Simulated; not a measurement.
Reactions of C4H6O2 (`C=CCC(=O)O`).

Program: an electronic-structure code. Geometries: PBE0-D4/def2-TZVP. ΔE: electronic, gas phase. CBS: MP2 limit from def2 TZ/QZ plus the TZ coupled-cluster correction, frozen cores. This one scheme is used for every species. Each species was taken in one conformer, which may not be the lowest.

Q: Order these by ΔE at CCSD(T)/CBS, lowest first. (Estimate.)
A. `C=CCC(=O)O` + NH₃ → `C=CCN` + `O=CO`
B. `C=CCC(=O)O` → `C#COC(C)O`
C. `C=CCC(=O)O` + `CCO` → `C=CCCO` + `CC(=O)O`
D. `C=CCC(=O)O` → `C=C(O)CC=O`
E. `C=CCC(=O)O` + `CCCCCCC` → `C=CCCCCCCCC` + `O=CO`
F. `C=CCC(=O)O` + `C[SiH2]O` → `C=CO[SiH2]C` + `CC(=O)O`

A: C (-0.05 eV), F (+0.28 eV), E (+0.40 eV), A (+0.73 eV), D (+0.84 eV), B (+2.37 eV).

Largest T1 diagnostic: 0.016, for `O=CO`.

Wall-clock times of runs on species here: PBE0-D4/def2-TZVP vibrational analysis (8 runs), 7.5 s to 6.3 min each. They ran on 2 to 4 threads of various AMD EPYC and Arm Neoverse processors (where recorded). Some shared hosts; development build.
